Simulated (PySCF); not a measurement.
Species: C7H9NOS.
Z-matrix (Å and degrees, GFN2-xTB geometry), rows numbered from 1:
```
C 
S   1  1.8485
O   2  1.4755  1  105.20
C   2  1.8154  1   94.51  3  -109.34
C   4  1.3835  2  116.33  1   -98.73
C   5  1.3821  4  120.59  2  -178.99
C   6  1.3886  5  119.01  4     1.12
C   7  1.3779  6  120.71  5    -0.42
C   4  1.4003  2  122.52  1    83.36
N   9  1.3678  4  121.08  2    -6.05
H   1  1.0837  2  107.93  3   173.82
H   1  1.0842  2  109.22  3    53.13
H   1  1.0852  2  107.82  3   -66.75
H   5  1.0805  4  118.63  2     1.22
H   6  1.0788  5  120.46  4  -179.49
H   7  1.0801  6  119.81  5   179.22
H   8  1.0809  7  120.34  6   179.58
H  10  1.0069  9  116.42  4   164.03
H  10  1.0156  9  114.97  4    24.11
```

Probes without a nucleus sit at each ring's centroid and 1 Å off its mean plane on both sides; NICS is minus the shielding there, NICSzz its component along the normal. Level: GIAO PBE0/pcSseg-1 (PySCF, non-relativistic, gas phase) on the GFN2-xTB geometry, one conformer.

Ring bond lengths (Å), with Mayer bond orders in brackets: C4–C5 1.383 (1.40), C5–C6 1.382 (1.45), C6–C7 1.389 (1.41), C7–C8 1.378 (1.49), C8–C9 1.402 (1.34), C9–C4 1.400 (1.25).

Question: Give the NICS values of each ring in ppm.

Answer: 
```tsv
ring	type	NICS(0)	NICS(1), two faces	NICS(1)zz, two faces	rms pucker (Å)	centre to ring atoms, mean (Å)
C4–C5–C6–C7–C8–C9	6-membered carbocycle; formal bonds all aromatic	-8.5	-10.0 / -9.9	-24.0 / -23.2	0.00	1.39
```

Question: What can be read from them?

Answer: 
- C4–C5–C6–C7–C8–C9: mean NICS(1)zz -23.6 ppm, shielded. The ring is flat and has no four-coordinate atom; by the NICS criterion it is aromatic.

Question: How equal are the bonds by HOMA? HOMA takes Krygowski's 1993 parameters.

Answer: 
- C4–C5–C6–C7–C8–C9: HOMA 0.98 = 1 − EN − GEO, with mean bond length 1.389 Å, EN = α(Ropt − mean)² = 0.000 and GEO = α × variance = 0.021. The geometric and the magnetic index point the same way.

Question: What field does 1 T along the ring normal induce along that normal at the first NICS(1) probe listed for ring C4–C5–C6–C7–C8–C9, 1 Å off the ring?

Answer: NICSzz × B0 = -24.0 ppm × 1 T = -24 μT, against the applied field.

Question: List the ring angles and the Hirshfeld charges of the ring atoms.

Answer: 
- C4–C5–C6–C7–C8–C9: C4 121.1° (-0.056 e), C5 120.6° (-0.058 e), C6 119.0° (-0.072 e), C7 120.7° (-0.044 e), C8 121.1° (-0.073 e), C9 117.5° (+0.057 e); sum 720.0° against 720° for a flat convex ring.

Time: 48 s wall. Hardware: one thread of an Arm Neoverse V1, no GPU (shared host). This is the whole shielding run at PBE0/pcSseg-1, SCF included.
